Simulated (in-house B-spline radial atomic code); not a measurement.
Whole-atom quantities along the 89-electron series, configuration 1s2 2s2 2p6 3s2 3p6 3d10 4s2 4p6 4d10 4f14 5s2 5p6 5d10 5f5/2(3) 6s2 6p6. Breit and QED terms are first order and not part of the total energy; the density at the nucleus is averaged over the nuclear charge. Computed with an all-electron radial atomic-structure program (B-spline basis): Dirac-Hartree-Fock, jj configuration that fills j = l - 1/2 first, finite nuclei.

```
 ion   Z  E/Z² (Eh)  Σ<r²> (bohr²)  n(0)/Z³ (bohr⁻³)  Lamb diamagnetic shielding (ppm)  repulsion over attraction  Breit energy (eV)  self-energy (eV)  vacuum polarisation (eV)
 U3+  92    -3.3142         51.965            6.9201                           13944.8                    0.13743             995.58            921.81                   -217.41
Np4+  93     -3.335         47.178            7.3565                           14211.7                    0.13623            1035.72            966.27                   -231.84
Pu5+  94    -3.3558         43.329              7.62                           14480.5                    0.13501            1077.02           1012.75                    -246.6
Am6+  95    -3.3767         40.101            8.0101                           14754.7                    0.13375            1119.74            1061.4                   -262.67
```

Cost: 4 timed runs behind this took 1.2 to 1.7 s of wall time each, on one thread (processor not recorded).
